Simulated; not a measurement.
Born–Oppenheimer molecular dynamics of ClH$_{3}$Sn (5 atoms, charge 0, multiplicity 1). It starts from a relaxed structure.

Method: RKS B3LYP-D4/def2-SVP.

```
ensemble                      : NVE (Milne-controlled integrator)
time step                     : 0.5 fs
steps asked                   : 150
starting velocities drawn for : 700 K
masses                        : H 2.014 u
seed                          : 951677
```

First frame:

```xyz
5
Properties=species:S:1:pos:R:3
Sn 0.000 0.000 -0.050
Cl 0.000 0.000 2.326
H 1.644 0.000 -0.534
H -0.822 1.424 -0.535
H -0.822 -1.424 -0.535
```

**Question.** What does the run give?

**Answer.** The run went to its last step.

```
steps done                                               : 150
time covered                                             : 75 fs
mean temperature over the second half                    : 368 K
spread of the potential energy over the second half      : 5.9 meV per atom
mean potential energy of the second half above the start : 25.7 meV per atom
```

The conserved energy stayed within 0.00041 meV per atom of its start (net change 0 meV per atom), so the integration is sound. Over the second half the temperature averaged 0.53 of the 700 K drawn at the start: a run that starts near a minimum puts about half its kinetic energy into the potential. A run of 0.075 ps of so small a system gives no equilibrium averages.

**Question.** What happens to the structure?

**Answer.** The same pairs are bonded in the first frame and the last. Pairs count as bonded within 1.25 times the sum of covalent radii (0.12 Å more for H–H). The details hang on the random start.

**Question.** How do temperature and energy run in time?

**Answer.** 
```csv
time (fs),T (K),potential energy less start (eV),conserved less start (meV/atom)
0,700,0.000,0.00
3.5,576,0.048,0.00
7,390,0.120,0.00
10.5,315,0.149,0.00
14,218,0.187,0.00
17.5,63,0.247,0.00
21,91,0.236,0.00
24.5,281,0.163,0.00
28,357,0.133,0.00
31.5,394,0.119,0.00
35,507,0.075,0.00
38.5,539,0.062,0.00
42,413,0.111,0.00
45.5,319,0.148,0.00
49,317,0.149,0.00
52.5,273,0.166,0.00
56,278,0.164,0.00
59.5,396,0.118,0.00
63,464,0.092,0.00
66.5,406,0.114,0.00
70,357,0.133,0.00
73.5,324,0.146,0.00
```

Time of the run: 4.5 min on 1 thread of Arm Neoverse V1 (shared host), peak memory 0.11 GiB.
